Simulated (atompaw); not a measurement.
**How hard is this Nb (Z = 41) PAW (atompaw) potential?**

* Element: Nb (Z = 41)
* Generator: atompaw 4.2.0.5
* Type: PAW
* Functional: PBE
* Relativity: scalar-relativistic
* Frozen core: [Kr]
* Valence charge: 5
* Reference configuration: 4d4 5s1 5p0
* Partial waves: 5s (bound): rc 3.00 bohr; 5s channel at 0.5 Ry: rc 2.75 bohr; 5p (bound, empty): rc 3.00 bohr; 5p channel at 3.3 Ry: rc 3.00 bohr; 4d (bound): rc 3.00 bohr; 4d channel at 0.2 Ry: rc 2.10 bohr
* Local potential: ultrasoft scheme with l = 3 at 0.5 Ry, radius 2.95 bohr
* Core correction: smooth core density matched at 2.95 bohr
* Augmentation charge: sinc compensation charge, radius 2.15 bohr; PAW radius 3.00 bohr; waves and projectors: custom rrkj gramschmidtortho

The pseudo-atom Hamiltonian at the reference potential is diagonalised in spherical Bessel functions j_l(qr) that vanish at 20 bohr, with q² up to the cutoff. All-electron valence levels (Ry): 5s -0.2927, 5p -0.0816, 4d -0.2235.

Q: How do the lowest levels (Ry) of each channel move with the cutoff, and are there ghosts?

A:

| cutoff (Ry) | s #1 | p #1 | d #1 | d #2 | f #1 | Σ f·Δε (mRy) |
| --- | --- | --- | --- | --- | --- | --- |
| 8 | -0.2927 | -0.0816 | -0.2184 | 0.0520 | 0.1018 | 20.2 |
| 10 | -0.2927 | -0.0816 | -0.2226 | 0.0517 | 0.1018 | 3.5 |
| 12 | -0.2927 | -0.0816 | -0.2233 | 0.0516 | 0.1018 | 0.6 |
| 15 | -0.2927 | -0.0816 | -0.2234 | 0.0515 | 0.1018 | 0.5 |
| 18 | -0.2927 | -0.0816 | -0.2234 | 0.0514 | 0.1018 | 0.2 |
| 400 | -0.2927 | -0.0816 | -0.2235 | 0.0513 | 0.1018 | 0.0 |

Result: no extra level below or beside the all-electron valence levels (s, p, d, f tested); 10 mRy is reached at 10 Ry and 1 mRy at 12 Ry.

Timing: the atompaw run behind this took 4.9 s on one thread (processor not recorded).
